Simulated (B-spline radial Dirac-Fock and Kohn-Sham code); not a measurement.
## Md²⁺: non-radiative channels of the 3s vacancy

System: Md²⁺, configuration [Rn] 5f13, inside a Watson sphere of charge -2 and radius 3 Å (a model of the Madelung potential; inside it an electron's potential energy is raised by 9.6 eV).

Input of the calculation (task.json; shells as n, l, electrons):

```json
{"items": [{
  "Z": 101,
  "q": 2,
  "cfg": [[1, 0, 2], [2, 0, 2], [2, 1, 6], [3, 0, 2], [3, 1, 6], [3, 2, 10], [4, 0, 2], [4, 1, 6], [4, 2, 10], [4, 3, 14], [5, 0, 2], [5, 1, 6], [5, 2, 10], [5, 3, 13], [6, 0, 2], [6, 1, 6]],
  "A": 258,
  "rrms": 5.8921,
  "watson": [-2, 3.0],
  "do": ["binding", "quiet", "decay"],
  "holes": ["K", "L1", "L2", "L3", "M1", "M2", "M3", "M4", "M5", "N1", "N2", "N3", "N4", "N5", "N6", "N7"]
}]}
```

Launch: `python xray_run.py task.json out`

Model: independent-particle radiative and Coulomb Auger rates from relativistic LDA hole-state orbitals, with Dirac-Fock energies. Program: a radial atomic solver. Kinetic energies are configuration averages from the vacuum level; the two-hole energies are estimated from single-hole states.

```
transition  kinetic energy (eV)  width (meV)  share (%)
   M1-M2O2                12.30          390        1.9
   M1-M2O3                116.1          409        2.0
   M1-M2O4                244.4          241        1.2
   M1-M2O5                260.1          300        1.5
   M1-M3N3                399.4          561        2.8
   M1-M4N1                460.4          559        2.7
   M1-M5N1                733.6          744        3.7
   M1-M3N5                787.2          546        2.7
   M1-M4N3               1067.6          248        1.2
   M1-M3N6                    –         4290       21.1
   M1-M3N7                    –         5060       24.8
   M1-M5N3               1341.1          271        1.3
   M1-M3O1               1372.0          231        1.1
   M1-M4N5               1456.2          206        1.0
   M1-M3O2               1458.1          248        1.2
   M1-M5N4               1657.3          243        1.2
   M1-M5N5               1730.8          316        1.5
   M1-M3O6               1850.2          358        1.8
   M1-M3O7               1852.7          406        2.0
   M1-M4N6                    –          210        1.0
   M1-M4N7                    –          207        1.0
   M1-M5N6                    –          268        1.3
   M1-M5N7                    –          379        1.9
   M1-N1N5               4328.5          215        1.1
```

A dash stands for an energy that rests on an unreliable hole state.

Coster-Kronig rates are the weakest part of this model and often come out 1.5 to 2.5 times too large. The listed channels hold 83 % of the non-radiative rate. Summed by principal shells, of 20.4 eV in all: MMN 71.5 %, MMO 17.6 %, MNN 6.6 %, MNO 2.2 %, MMP 1.7 %, MNP 0.2 %.
